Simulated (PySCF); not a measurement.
carbon monosulfide (CS), singlet, geometry from GFN2-xTB; PySCF with CAMB3LYP/6-31G, TDA.

Starting point, a job that works:

Here is a job for PySCF.
```python
from pyscf import gto, scf, dft, tdscf

mol = gto.M(
    atom='''
C    -0.00000000   -0.00000000   -1.10631145
S     0.00000000    0.00000000    0.41486679
''',
    basis='6-31g',
    verbose=4,
)

mf = dft.RKS(mol)
mf.xc = 'camb3lyp'
mf.kernel()
td = mf.TDA()
td.nstates = 5
td.kernel()
td.analyze()
```

It converges to -436.12159 Eh.

Edit:
```diff
 ''',
-    basis='6-31g',
+    basis='sto-3g',
 )
```

Question: What happens when this is run?

Answer: A minimal basis was used for excited states. The run ends without an error and gives excitation energies of 5.62, 5.62, 6.47, 6.99, 6.99 eV, where the correct input gives 5.20, 5.20, 5.86, 6.26, 6.26 eV.

Edit:
```diff
 td.nstates = 5
+td.max_cycle = 1
 td.kernel()
```

Question: What does the program do after this edit?

Answer: td.max_cycle is too small. The run doesn't converge: `TD-SCF states [0, 1, 2, 3, 4] not converged.`.

Edit:
```diff
 td.nstates = 5
+td.analyze()
 td.kernel()
-td.analyze()
```

Question: What does the program do after this edit?

Answer: td.analyze() was called ahead of td.kernel(). The run stops with an error: `TypeError: unsupported operand type(s) for *: 'NoneType' and 'float'`.
